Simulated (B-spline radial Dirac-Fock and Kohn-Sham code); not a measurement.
**Magnetic form factor of the 5d shell of Am²²⁺**

System: Am²²⁺ in the configuration [Xe] 4f14 5d5.

Method: Dirac-Fock orbitals of the configuration average with a finite nucleus. Computed with a B-spline atomic structure program. ⟨j_K⟩ is the integral of the 5d radial density with the spherical Bessel function j_K(4πsr), s = sin θ/λ.

| s (Å⁻¹) | ⟨j0⟩ | ⟨j2⟩ | ⟨j4⟩ |
| --- | --- | --- | --- |
| 0 | 1.0000 | 0.0000 | 0.0000 |
| 0.07 | 0.9781 | 0.0087 | 0.0000 |
| 0.08 | 0.9715 | 0.0113 | 0.0000 |
| 0.1 | 0.9558 | 0.0175 | 0.0001 |
| 0.12 | 0.9369 | 0.0250 | 0.0002 |
| 0.15 | 0.9029 | 0.0381 | 0.0005 |
| 0.18 | 0.8627 | 0.0535 | 0.0011 |
| 0.22 | 0.8009 | 0.0765 | 0.0023 |
| 0.27 | 0.7133 | 0.1079 | 0.0049 |
| 0.33 | 0.5989 | 0.1462 | 0.0101 |
| 0.4 | 0.4619 | 0.1871 | 0.0195 |
| 0.49 | 0.2968 | 0.2259 | 0.0370 |
| 0.59 | 0.1467 | 0.2440 | 0.0618 |
| 0.72 | 0.0210 | 0.2268 | 0.0960 |
| 0.87 | -0.0328 | 0.1669 | 0.1258 |
| 1.06 | -0.0154 | 0.0769 | 0.1334 |
| 1.29 | 0.0335 | 0.0058 | 0.1010 |
| 1.57 | 0.0532 | -0.0098 | 0.0427 |

Radial moments of the shell: ⟨r²⟩ = 0.6111, ⟨r⁴⟩ = 0.5225, ⟨r⁶⟩ = 0.5764 in powers of bohr.
